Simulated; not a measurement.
Computed with an electronic-structure code on PBE0-D4/def2-TZVP structures; ΔE is electronic, products minus reactants. CBS: MP2 limit from def2 TZ/QZ plus the TZ coupled-cluster correction, frozen cores. DFT in def2-TZVPP. B3LYP here is the variant with VWN-RPA as its local correlation; programs differ in this. Elements past krypton have def2 core potentials. For Se, Sn outer-core shells are correlated without core-valence functions, which leaves a few kJ/mol of doubt a bond. Scalar relativity is left out up to krypton. One conformer a species, not always the lowest.

`C[Se][SnH3]` + `CCOB(C)F` → `CC[O][SnH3]` + `C[Se]B(C)F`  (redistribution)

**Question.** Is it downhill or uphill in electronic energy at CCSD(T)/CBS, and by how much? (Estimate.)

**Answer.** The calculation gave: Uphill: ΔE = +139.1 kJ/mol.

**Question.** What do these levels give: PBE0-D4, B3LYP-D4, B2PLYP, r2SCAN, PBE0, HF/def2-TZVPP, MP2/def2-TZVPP, SCS-MP2/def2-TZVPP, CCSD(T)/def2-TZVPP, MP2/def2-QZVPP, HF/CBS(def2), CCSD/CBS(def2)? (An estimate is asked.)

**Answer.** Computed: PBE0-D4 143.4, B3LYP-D4 143.0, B2PLYP 141.2, r2SCAN 139.0, PBE0 144.4, HF/def2-TZVPP 160.7, MP2/def2-TZVPP 136.0, SCS-MP2/def2-TZVPP 136.1, CCSD(T)/def2-TZVPP 137.2, MP2/def2-QZVPP 136.9, HF/CBS(def2) 160.1, CCSD/CBS(def2) 143.2 kJ/mol.

Largest T1 diagnostic among the species: 0.013.

In def2-TZVPP, CCSD(T) changes the Hartree–Fock value by −23.5 kJ/mol (the triples alone add −4.1 kJ/mol) and MP2 changes it by −24.7 kJ/mol. From PBE to PBE0 (25 % exact exchange), in def2-TZVPP and without D4, ΔE moves by +9.2 kJ/mol.

Wall times of runs on species here (9 to 14 atoms): PBE0-D4/def2-TZVPP single point (4 runs), 2.6 to 6 s each on 2 to 4 threads, plus one NVIDIA H100 GPU for one of the runs; CCSD(T)/def2-TZVPP single point (4 runs), 4.8 s to 8.1 min each on 2 to 4 threads, plus one NVIDIA H100 GPU for one of the runs. They ran on AMD EPYC 7R13 or Arm Neoverse V1 (where recorded). Some hosts and some GPUs were shared with other jobs. The program was a development build.
